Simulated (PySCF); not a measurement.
Field gradients from PBE0/pcSseg-1 densities (PySCF, non-relativistic) at GFN2-xTB geometries, isolated species, one conformer each; χzz is the principal value of largest magnitude, with Q(14N) = 0.02044 b, Q(35Cl) = −0.0817 b, Q(33S) = −0.0678 b. GFN2-xTB bond lengths can be off by several hundredths of an ångström, more for odd bonds, and the gradients follow them. These gradients aren't converged with respect to the basis.

Task: Rank these 14N sites by the size of the quadrupole coupling, smallest first.
A. The silicon-bound nitrogen of `CN[Si@@H]1[SiH2][SiH2]S[Si@@H]1C`
B. N6 (hydrazine nitrogen) in `[CH3:1][C@H:2]1[CH2:3][CH2:4][NH:5][N:6]1[CH3:7]`
C. The silicon-bound nitrogen of `CN1C[Si@@H](S)[Si@H]([SiH3])[SiH2]1`
D. N2 (hydrazine nitrogen) in `[NH2:1][N:2]1[CH2:3][CH2:4][CH2:5][CH2:6][CH2:7]1`
E. N3 (hydrazine nitrogen) in `[CH3:1][N:2]([NH2:3])[CH:4]1[CH2:5][CH2:6][CH2:7]1`
F. The pyridine-type nitrogen of `C[Si](C)(C)c1ncccp1`

Result: A (4.883 MHz), C (5.481 MHz), F (5.739 MHz), E (6.336 MHz), D (6.768 MHz), B (7.045 MHz).

Task: These 35Cl couplings (χzz in MHz, η) are listed in rising order: (-83.24, 0.01); (-74.85, 0.08); (-69.33, 0.12). Assign them to: the aryl chlorine of `C#CCc1ccc(Cl)cc1`; the vinyl chlorine of `C=CC(=O)C(Cl)=C=S`; Cl7 (vinyl chlorine) in `[SiH3:1][CH2:2][Si@@H:3]([Cl:4])[C:5]1=[C:6]([Cl:7])[CH2:8][CH2:9]1`.

Result: -83.24 MHz, η 0.01: the vinyl chlorine of `C=CC(=O)C(Cl)=C=S`; -74.85 MHz, η 0.08: the aryl chlorine of `C#CCc1ccc(Cl)cc1`; -69.33 MHz, η 0.12: Cl7 (vinyl chlorine) in `[SiH3:1][CH2:2][Si@@H:3]([Cl:4])[C:5]1=[C:6]([Cl:7])[CH2:8][CH2:9]1`.

Task: Rank these 33S sites by the size of the quadrupole coupling, smallest first.
A. The sulfur bonded to C of `C=CC(=O)C(Cl)=C=S`
B. The sulfur bonded to Si and H of `CN1C[Si@@H](S)[Si@H]([SiH3])[SiH2]1`
C. The sulfur bonded to 2 Si of `C[SiH2]S[Si@@H]1NC[Si@H]1[SiH3]`
D. The sulfur bonded to 2 Si of `CN[Si@@H]1[SiH2][SiH2]S[Si@@H]1C`

Result: C (21.91 MHz), D (24.99 MHz), A (31.02 MHz), B (34.31 MHz).

All sites together:

```tsv
nucleus	site	Vzz (au)	η	χzz (MHz)
14N	the silicon-bound nitrogen of CN1C[Si@@H](S)[Si@H]([SiH3])[SiH2]1	-1.141	0.35	-5.481
14N	the silicon-bound nitrogen of CN[Si@@H]1[SiH2][SiH2]S[Si@@H]1C	-1.017	0.34	-4.883
14N	the pyridine-type nitrogen of C[Si](C)(C)c1ncccp1	-1.195	0.42	-5.739
14N	N2 (hydrazine nitrogen) in [NH2:1][N:2]1[CH2:3][CH2:4][CH2:5][CH2:6][CH2:7]1	-1.409	0.39	-6.768
14N	N6 (hydrazine nitrogen) in [CH3:1][C@H:2]1[CH2:3][CH2:4][NH:5][N:6]1[CH3:7]	-1.467	0.33	-7.045
14N	N3 (hydrazine nitrogen) in [CH3:1][N:2]([NH2:3])[CH:4]1[CH2:5][CH2:6][CH2:7]1	-1.319	0.45	-6.336
35Cl	the aryl chlorine of C#CCc1ccc(Cl)cc1	3.899	0.08	-74.85
35Cl	the vinyl chlorine of C=CC(=O)C(Cl)=C=S	4.336	0.01	-83.24
35Cl	Cl7 (vinyl chlorine) in [SiH3:1][CH2:2][Si@@H:3]([Cl:4])[C:5]1=[C:6]([Cl:7])[CH2:8][CH2:9]1	3.611	0.12	-69.33
33S	the sulfur bonded to 2 Si of C[SiH2]S[Si@@H]1NC[Si@H]1[SiH3]	-1.376	0.86	21.91
33S	the sulfur bonded to Si and H of CN1C[Si@@H](S)[Si@H]([SiH3])[SiH2]1	-2.154	0.67	34.31
33S	the sulfur bonded to 2 Si of CN[Si@@H]1[SiH2][SiH2]S[Si@@H]1C	-1.569	0.73	24.99
33S	the sulfur bonded to C of C=CC(=O)C(Cl)=C=S	-1.947	0.23	31.02
```

Timing: 10 timed runs behind this (PBE0/pcSseg-1 NMR shielding; inputs of 11 to 22 atoms) took 19 s to 2.7 min of wall time each (median 58 s), on one thread of various AMD EPYC, Arm Neoverse and Intel Xeon processors (where recorded). Some hosts were shared with other jobs.
